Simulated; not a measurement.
`[CH3][In]([NH2])[TeH]`. The species carries charge 0 and has multiplicity 1. In, Te takes the def2 core potential. The geometry is a stationary point of PBE0-D4/def2-TZVP. It is one conformer, not always the lowest.

```xyz
10

C     0.504   -1.443   -0.799
In   -0.094    0.324    0.252
N    -1.411    1.646   -0.516
Te    0.659    0.923    2.777
H     0.256   -2.323   -0.205
H    -0.003   -1.502   -1.762
H     1.583   -1.424   -0.959
H    -1.513    2.563   -0.111
H    -1.563    1.689   -1.512
H     1.581   -0.454    2.835
```

Task: What is the dipole moment at ωB97M-V/def2-TZVPP? (Estimate.)

Result: Computed: 1.97 D, with components (0.26, -0.37, -1.92) D in this frame, pointing from negative to positive charge.

Task: And with PBE, r2SCAN, B3LYP? (Best estimate.)

Result: The calculation gave: PBE 1.86 D, r2SCAN 1.94 D, B3LYP 1.88 D.

Task: Give the Mulliken charges with ωB97M-V, B3LYP, r2SCAN in def2-TZVPP. (An estimate is asked.)

Result: The calculation gave: 
```csv
atom,ωB97M-V,B3LYP,r2SCAN
C1,-0.59,-0.55,-0.45
In2,0.64,0.68,0.65
N3,-0.48,-0.50,-0.55
Te4,-0.21,-0.21,-0.22
H5,0.14,0.12,0.09
H6,0.14,0.12,0.09
H7,0.13,0.11,0.09
H8,0.11,0.13,0.15
H9,0.11,0.13,0.15
H10,0.00,-0.03,-0.01
```

B3LYP here is the variant with VWN-RPA as its local correlation; programs differ in this.

Wall times of runs on this molecule (10 atoms): PBE0-D4/def2-TZVPP single point, 9 s on 2 threads; PBE0-D4/def2-TZVP vibrational analysis, 2.3 min on one NVIDIA H100 GPU, with 2 threads. The processor was AMD EPYC 7R13. The hosts and some GPUs were shared, so the times are rough. The program was a development build.
